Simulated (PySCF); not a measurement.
**Electric field gradients of SMILES C[Te](C)(I)I, C₂H₆I₂Te**

Geometry:
```
atom   x (Å)   y (Å)   z (Å)
 Te1  -0.702  -0.931   0.043
  I2  -0.604  -0.749   2.944
  I3  -0.645  -0.976  -2.867
  C4   1.434  -0.784  -0.046
  H5   1.790  -1.684  -0.563
  H6   1.809  -0.721   0.983
  H7   1.674   0.109  -0.636
  C8  -1.115   1.173   0.035
  H9  -2.064   1.311   0.567
 H10  -1.178   1.497  -1.010
 H11  -0.301   1.667   0.580
```

Level of theory for the field gradients with picture change: PBE0/pcSseg-1 (x2c-TZVPall-2c with s functions decontracted on I, x2c-TZVPall-2c with s functions decontracted on Te), two-component X2C with spin–orbit coupling (screened-nuclear two-electron part), gas phase, Gaussian nuclear model, PBE0-D3(BJ)/def2-SVP geometry (PySCF 2.14 with density-fitted X2C routines).

Quadrupole moments (barn): 127I -0.696.

(1) Give Vzz, the asymmetry η and eQq/h.

(2) What do the heavy atoms' gradients become without picture change?

Answers

(1) 
```csv
nucleus,atoms,Vzz (au),η,eQq/h (MHz)
127I,I2/I3,7.158,0.06,-1170.7
```

(2) 
```
atoms  with picture change  without
I2/I3                7.158    7.782
  Te1               -4.743   -5.194
```

Vzz in au. Without picture change the untransformed operator acts on decoupled orbitals, whose amplitude near the nucleus is too large.

The PySCF run behind this (11 atoms in its input) took 7.5 min (wall time) on one thread of AMD EPYC 9R45, with a peak memory of 2.5 GiB. The host was shared with other jobs, which can slow a run.
